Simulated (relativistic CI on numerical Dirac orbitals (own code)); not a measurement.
Calculated levels, Cn LVII

These numbers are calculated, not measured: Dirac-Coulomb-Breit CI, orbitals from a KLI potential per configuration, model QED, unscaled Slater integrals (own radial code, finite nucleus).

Configurations in the expansion (outside the closed core [Ar] 3d10): 4s²4p⁶4d¹⁰4f¹⁰, 4s²4p⁶4d⁹4f¹¹, 4s²4p⁶4d⁸4f¹², 4s²4p⁶4d¹⁰4f⁹5s, 4s²4p⁵4d¹⁰4f¹¹, 4s²4p⁶4d¹⁰4f⁸5s², 4s²4p⁶4d¹⁰4f⁹5p, 4s²4p⁶4d¹⁰4f⁸5s5p, 4s²4p⁶4d⁹4f¹⁰5s, 4s²4p⁴4d¹⁰4f¹², 4s4p⁶4d¹⁰4f¹¹, 4s²4p⁵4d⁹4f¹², 4p⁶4d¹⁰4f¹², 4s4p⁶4d⁹4f¹², 4p⁶4d¹⁰4f¹¹5s, 4p⁶4d¹⁰4f¹¹5p, 4p⁶4d¹⁰4f¹⁰5s². Levels of other configurations are missing.

```tsv
No.	Configuration	Term	J	E (eV)	%	Next component (%)	Lifetime (s)
41	4s²4p⁶4d¹⁰4f¹⁰	³D	2	78.973	43	24 ³F	1.02e-05
42	4s²4p⁶4d¹⁰4f¹⁰	³P	1	79.878	54	33 ³D	3.48e-06
43	4s²4p⁶4d¹⁰4f¹⁰	³H	5	80.349	48	41 ¹H	7.34e-06
44	4s²4p⁶4d¹⁰4f¹⁰	⁵I	5	83.410	34	25 ³G	8.45e-07
45	4s²4p⁶4d¹⁰4f¹⁰	³K	7	84.240	27	26 ³I	9.42e-07
46	4s²4p⁶4d¹⁰4f¹⁰	⁵I	4	84.624	29	19 ¹G	7.18e-07
47	4s²4p⁶4d¹⁰4f¹⁰	³K	8	84.709	39	36 ³M	9.64e-07
48	4s²4p⁶4d¹⁰4f¹⁰	⁵F	2	85.463	64	31 ¹D	8.15e-07
49	4s²4p⁶4d¹⁰4f¹⁰	³G	3	86.567	38	24 ⁵F	7.88e-07
50	4s²4p⁶4d¹⁰4f¹⁰	⁵S	2	88.441	35	22 ¹D	8.62e-07
51	4s²4p⁶4d¹⁰4f¹⁰	³P	1	88.490	58	28 ⁵F	1.13e-06
52	4s²4p⁶4d¹⁰4f¹⁰	³M	9	88.599	79	21 ³L	1.49e-06
53	4s²4p⁶4d¹⁰4f¹⁰	⁵G	4	89.105	46	25 ³F	6.93e-07
54	4s²4p⁶4d¹⁰4f¹⁰	³G	4	89.612	25	24 ³F	1.42e-06
55	4s²4p⁶4d¹⁰4f¹⁰	³K	6	90.405	44	44 ³H	1.55e-06
56	4s²4p⁶4d¹⁰4f¹⁰	¹L	8	90.682	40	38 ³L	2.22e-06
57	4s²4p⁶4d¹⁰4f¹⁰	³F	2	91.621	36	25 ⁵G	9.96e-07
58	4s²4p⁶4d¹⁰4f¹⁰	⁵D	3	92.163	33	25 ³F	1.37e-06
59	4s²4p⁶4d¹⁰4f¹⁰	³K	7	92.547	35	27 ³L	1.99e-06
60	4s²4p⁶4d¹⁰4f¹⁰	³I	5	92.730	41	23 ³G	1.37e-06
61	4s²4p⁶4d¹⁰4f¹⁰	³P	0	93.177	74	22 ⁵D	1.72e-06
62	4s²4p⁶4d¹⁰4f¹⁰	³I	6	94.348	43	32 ¹I	1.77e-06
63	4s²4p⁶4d¹⁰4f¹⁰	¹N	10	96.663	80	20 ³M	3.45e-06
64	4s²4p⁶4d¹⁰4f¹⁰	³H	4	96.837	39	38 ³F	1.18e-06
65	4s²4p⁶4d¹⁰4f¹⁰	³H	5	96.980	47	23 ³G	1.47e-06
66	4s²4p⁶4d¹⁰4f¹⁰	⁵D	2	98.362	54	26 ³P	7.68e-07
67	4s²4p⁶4d¹⁰4f¹⁰	³F	3	99.293	53	30 ³G	1.42e-06
68	4s²4p⁶4d¹⁰4f¹⁰	³K	6	99.879	49	36 ³H	1.06e-06
69	4s²4p⁶4d¹⁰4f¹⁰	¹L	8	100.757	53	36 ³K	2.99e-06
70	4s²4p⁶4d¹⁰4f¹⁰	³G	4	101.025	40	39 ³H	1.76e-06
71	4s²4p⁶4d¹⁰4f¹⁰	³G	5	103.223	46	25 ¹H	1.32e-06
72	4s²4p⁶4d¹⁰4f¹⁰	³I	7	103.875	59	35 ³K	1.79e-06
73	4s²4p⁶4d¹⁰4f¹⁰	⁵D	0	104.502	47	45 ¹S	6.92e-07
74	4s²4p⁶4d¹⁰4f¹⁰	¹F	3	104.514	45	27 ³G	1.70e-06
75	4s²4p⁶4d¹⁰4f¹⁰	³I	5	106.924	61	21 ³H	1.49e-06
76	4s²4p⁶4d¹⁰4f¹⁰	¹D	2	107.954	51	25 ³F	1.84e-06
77	4s²4p⁶4d¹⁰4f¹⁰	¹I	6	108.531	65	18 ³H	2.68e-06
78	4s²4p⁶4d¹⁰4f¹⁰	³G	3	109.562	57	34 ³D	1.17e-06
79	4s²4p⁶4d¹⁰4f¹⁰	³F	4	110.369	35	32 ¹G	1.33e-06
80	4s²4p⁶4d¹⁰4f¹⁰	³D	1	113.865	46	46 ³P	1.13e-06
81	4s²4p⁶4d¹⁰4f¹⁰	³H	4	118.553	70	13 ³F	1.16e-06
82	4s²4p⁶4d¹⁰4f¹⁰	³F	2	118.909	59	28 ³P	9.68e-07
83	4s²4p⁶4d¹⁰4f¹⁰	³H	6	121.079	78	14 ¹I	1.55e-06
84	4s²4p⁶4d¹⁰4f¹⁰	³H	5	122.032	45	36 ⁵I	4.46e-07
85	4s²4p⁶4d¹⁰4f¹⁰	⁵I	4	124.807	30	27 ³F	5.59e-07
```

Energies count from the lowest computed level; lifetimes are radiative, by E1, M1, E2, M2 decay to levels of this space only.

The mean weight of the leading LS term, summed over parents, in these 45 levels is 48 %, and that of the leading jj configuration (from the same eigenvectors) 96 %, so jj coupling describes them better and the LS labels are nominal.

At this charge energies of transitions that change n are usually good to better than 1 %, and those within a shell (Δn = 0) to a few per cent.

LS names give the leading component of a level, which can be under half, so a name can repeat, a term be missing and a line seem to break the LS rules.

Cost: the calculation behind this took 21 s (wall time) on one thread (processor not recorded).
